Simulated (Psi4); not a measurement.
H₃AlCl₃N, charge +1, doublet, at a GFN2-xTB geometry (such geometries of metal compounds can be far from the true shape) (a state made from the parent by changing its charge; the spin is typed, not shown lowest); CCSD(T)/STO-3G (Psi4).

Psi4 was given this input:
```
memory 2 GB

molecule mol {
1 2
  Al    0.000850   -0.011766   -0.012495
  Cl    1.983085    0.463069    0.297457
  Cl   -0.908628   -1.046014    1.521771
  Cl   -1.139055    1.477021   -0.869770
  N     0.102927   -1.424570   -1.512813
  H    -0.821250   -1.769121   -1.787264
  H     0.648163   -2.246330   -1.237916
  H     0.539714   -1.058882   -2.363478
}

set basis sto-3g
set reference uhf

energy('ccsd(t)')
print_variables()
```

What the program printed (banner, timings and long lists left out):

```
   => Loading Basis Set <=

    Name: STO-3G
    Role: ORBITAL
    Keyword: BASIS

         ---------------------------------------------------------
                                   SCF
               by Justin Turney, Rob Parrish, Andy Simmonett
                          and Daniel G. A. Smith
                              UHF Reference
         ---------------------------------------------------------

  ==> Geometry <==

    Molecular point group: c1
    Full point group: C1

    Geometry (in Angstrom), charge = 1, multiplicity = 2:

       Center              X                  Y                   Z               Mass
    ------------   -----------------  -----------------  -----------------  -----------------
         AL           0.003705282432    -0.051284934942    -0.054461763988    26.981538530000
         CL           1.985940282432     0.423550065058     0.255490236012    34.968852682000
         CL          -0.905772717568    -1.085532934942     1.479804236012    34.968852682000
         CL          -1.136199717568     1.437502065058    -0.911736763988    34.968852682000
         N            0.105782282432    -1.464088934942    -1.554779763988    14.003074004430
         H           -0.818394717568    -1.808639934942    -1.829230763988     1.007825032230
         H            0.651018282432    -2.285848934942    -1.279882763988     1.007825032230
         H            0.542569282432    -1.098400934942    -2.405444763988     1.007825032230

  Running in c1 symmetry.

  Rotational constants: A =      0.05402  B =      0.05402  C =      0.03946 [cm^-1]
  Rotational constants: A =   1619.62029  B =   1619.61926  C =   1183.08280 [MHz]
  Nuclear repulsion =  425.954593935612024

  Charge       = 1
  Multiplicity = 2
  Electrons    = 73
  Nalpha       = 37
  Nbeta        = 36

  ==> Algorithm <==

  SCF Algorithm Type is PK.
  DIIS enabled.
  MOM disabled.
  Fractional occupation disabled.
  Guess Type is SAD.
  Energy threshold   = 1.00e-08
  Density threshold  = 1.00e-08
  Integral threshold = 1.00e-12

  ==> Primary Basis <==

  Basis Set: STO-3G
    Blend: STO-3G
    Number of shells: 26
    Number of basis functions: 44
    Number of Cartesian functions: 44
    Spherical Harmonics?: true
    Max angular momentum: 1

  ==> Integral Setup <==

  Using in-core PK algorithm.
   Calculation information:
      Number of atoms:                   8
      Number of AO shells:              26
      Number of primitives:             78
      Number of atomic orbitals:        44
      Number of basis functions:        44

      Integral cutoff                 1.00e-12
      Number of threads:                 1

  Performing in-core PK
  Using 981090 doubles for integral storage.
  We computed 45136 shell quartets total.
  Whereas there are 61776 unique shell quartets.

  ==> DiskJK: Disk-Based J/K Matrices <==

    J tasked:                  Yes
    K tasked:                  Yes
    wK tasked:                  No
    Schwarz Cutoff:          1E-12

  Minimum eigenvalue in the overlap matrix is 2.7299991056E-01.
  Reciprocal condition number of the overlap matrix is 1.2065237753E-01.
    Using symmetric orthogonalization.

  ==> Pre-Iterations <==

  SCF Guess: Superposition of Atomic Densities via on-the-fly atomic UHF (no occupation information).

   -------------------------
    Irrep   Nso     Nmo
   -------------------------
     A         44      44
   -------------------------
    Total      44      44
   -------------------------

  ==> Iterations <==

                        Total Energy        Delta E     RMS |[F,P]|

   @UHF iter SAD: -1656.08430602077351   -1.65608e+03   0.00000e+00
   @UHF iter   1: -1657.90518832724729   -1.82088e+00   1.12437e-02 ADIIS/DIIS
   @UHF iter   2: -1658.12691342554513   -2.21725e-01   6.29570e-03 ADIIS/DIIS
   @UHF iter   3: -1658.17617414931783   -4.92607e-02   1.29203e-03 ADIIS/DIIS
   @UHF iter   4: -1658.18566917030716   -9.49502e-03   8.34832e-04 ADIIS/DIIS
   @UHF iter   5: -1658.19059108799570   -4.92192e-03   4.78134e-04 ADIIS/DIIS
   @UHF iter   6: -1658.19299632874527   -2.40524e-03   2.76393e-04 ADIIS/DIIS
   @UHF iter   7: -1658.19366199298133   -6.65664e-04   6.56008e-05 DIIS
   @UHF iter   8: -1658.19368677154148   -2.47786e-05   2.92481e-05 DIIS
   @UHF iter   9: -1658.19369453710533   -7.76556e-06   1.02245e-05 DIIS
   @UHF iter  10: -1658.19369492158899   -3.84484e-07   3.32344e-06 DIIS
   @UHF iter  11: -1658.19369495413639   -3.25474e-08   1.02773e-06 DIIS
   @UHF iter  12: -1658.19369495815772   -4.02133e-09   3.11798e-07 DIIS
   @UHF iter  13: -1658.19369495846695   -3.09228e-10   3.40972e-07 DIIS
   @UHF iter  14: -1658.19369495664046    1.82649e-09   7.89646e-08 DIIS
   @UHF iter  15: -1658.19369495660635    3.41061e-11   1.68852e-08 DIIS
   @UHF iter  16: -1658.19369495660703   -6.82121e-13   6.01451e-09 DIIS
  Energy and wave function converged.

  ==> Post-Iterations <==

   @Spin Contamination Metric:   2.984296773E-03
   @S^2 Expected:                7.500000000E-01
   @S^2 Observed:                7.529842968E-01
   @S   Expected:                5.000000000E-01
   @S   Observed:                5.000000000E-01

    Orbital Energies [Eh]
    ---------------------

    Alpha Occupied:

[...]
      37A     -0.619043

    Alpha Virtual:

[...]
      44A      0.374366

    Beta Occupied:

[...]
    Beta Virtual:

[...]
    Final Occupation by Irrep:
              A
    DOCC [    36 ]
    SOCC [     1 ]
    NA   [    37 ]
    NB   [    36 ]

  @UHF Final Energy: -1658.19369495660703

   => Energetics <=

    Nuclear Repulsion Energy =            425.9545939356120243
    One-Electron Energy =               -3131.6930088025233090
    Two-Electron Energy =                1047.5447199103041385
    Total Energy =                      -1658.1936949566070325

  UHF NO Occupations:
  HONO-2 :   35  A 1.9996857
  HONO-1 :   36  A 1.9992334
  HONO-0 :   37  A 1.0000000
  LUNO+0 :   38  A 0.0007666
  LUNO+1 :   39  A 0.0003143
[...]
    11        -0.147288358745776    3.965e-06    0.008756    0.000000    0.000000    0.000000
    12        -0.147288419853237    1.686e-06    0.008756    0.000000    0.000000    0.000000
    13        -0.147288463330910    1.093e-06    0.008756    0.000000    0.000000    0.000000
    14        -0.147288463336555    1.078e-06    0.008756    0.000000    0.000000    0.000000
    15        -0.147288454969001    1.081e-06    0.008756    0.000000    0.000000    0.000000
    16        -0.147288469291780    1.079e-06    0.008756    0.000000    0.000000    0.000000
    17        -0.147288458335283    1.056e-06    0.008756    0.000000    0.000000    0.000000
    18        -0.147288450419851    9.061e-07    0.008756    0.000000    0.000000    0.000000
    19        -0.147288469347404    5.895e-07    0.008756    0.000000    0.000000    0.000000
    20        -0.147288473440461    2.102e-07    0.008756    0.000000    0.000000    0.000000
    21        -0.147288473867065    1.453e-07    0.008756    0.000000    0.000000    0.000000
    22        -0.147288473661015    1.403e-07    0.008756    0.000000    0.000000    0.000000
    23        -0.147288473145653    1.431e-07    0.008756    0.000000    0.000000    0.000000
    24        -0.147288468193221    1.297e-07    0.008756    0.000000    0.000000    0.000000
    25        -0.147288471136061    7.885e-08    0.008756    0.000000    0.000000    0.000000

    Iterations converged.

    Largest TIA Amplitudes:
             27   0         0.0265953610
             28   0         0.0237822218
             28   1         0.0177491258
             31   1        -0.0174422423
             29   2         0.0145556595
             30   3         0.0145555149
             27   1        -0.0120956887
             27   4         0.0082211760
             30   2        -0.0074619972
             29   3         0.0074619451

    Largest Tia Amplitudes:
             27   0         0.0273387579
             28   1         0.0217342316
             27   1         0.0197204006
             28   0        -0.0170200194
             30   3        -0.0117315415
             29   4         0.0117314636
             28   2        -0.0104176340
             21   0         0.0062802447
             29   3         0.0058619793
             30   4         0.0058619563

    Largest TIJAB Amplitudes:
     30  29   3   2        -0.0106025203
     28  27   1   0        -0.0079639356
     26  25   6   5         0.0075904229
     30  28   3   0        -0.0074077050
     29  28   2   0        -0.0074076973
     31  28   1   0         0.0067359431
     25  21   6   4         0.0066206068
     26  21   5   4         0.0066205971
     27  21   4   1         0.0063346103
     30  27   3   0        -0.0056571464

    Largest Tijab Amplitudes:
     35  32   1   0        -0.0520346191
     34  31   1   0        -0.0520346124
     35  29   1   0        -0.0431081797
     34  30   1   0        -0.0431078167
     35  32   3   0        -0.0292294599
     35  31   4   0         0.0292293143
     34  31   3   0         0.0292290481
     34  32   4   0         0.0292288000
     35  29   3   0        -0.0167139133
     34  29   4   0         0.0167138784

    Largest TIjAb Amplitudes:
     25  25   6   7        -0.0650980291
     26  26   5   6        -0.0650978559
     35  35   0   0         0.0568155906
     34  34   0   0         0.0568155558
     30  35   0   0         0.0490767942
     29  34   0   0         0.0490765430
     32  35   1   0         0.0314842519
     33  34   1   0         0.0314839791
     26  25   5   7        -0.0290600967
     25  26   6   6        -0.0290600927

    SCF energy       (wfn)                    = -1658.193694956607033
    Reference energy (file100)                = -1658.193694956607033

    Opposite-spin MP2 correlation energy      =   -0.095355628539743
    Same-spin MP2 correlation energy          =   -0.023765488600196
    Singles MP2 correlation energy            =   -0.000000000000000
    MP2 correlation energy                    =   -0.119121117139939
      * MP2 total energy                      = -1658.312816073746944

    Opposite-spin CCSD correlation energy     =   -0.122035379242598
    Same-spin CCSD correlation energy         =   -0.025253091893463
    Singles CCSD correlation energy           =   -0.000000000000000
    CCSD correlation energy                   =   -0.147288471136061
      * CCSD total energy                     = -1658.340983427743140

            **************************
            *                        *
            *        CCTRIPLES       *
            *                        *
            **************************

    Wave function   =    CCSD_T
    Reference wfn   =      UHF

    Nuclear Rep. energy (wfn)                =  425.954593935612024
    SCF energy          (wfn)                = -1658.193694956607033
    Reference energy    (file100)            = -1658.193694956607033
    CCSD energy         (file100)            =   -0.147288471136061
    Total CCSD energy   (file100)            = -1658.340983427743140

    Number of ijk index combinations:
    Spin Case AAA:                                7770
    Spin Case BBB:                                7140
    Spin Case AAB:                               23976
    Spin Case ABB:                               23310
    AAA (T) energy                             =   -0.000024132146490
    BBB (T) energy                             =   -0.000235377240756
    AAB (T) energy                             =   -0.001319327457891
    ABB (T) energy                             =   -0.003355011041770
    (T) energy                                   =   -0.004933847886907
      * CCSD(T) total energy                     = -1658.345917275629972

  Variable Map:
  ----------------------------------------------------------------------------
[...]
  Array Variable Map:
  ----------------------------------------------------------------------------
[...]
[...]
```
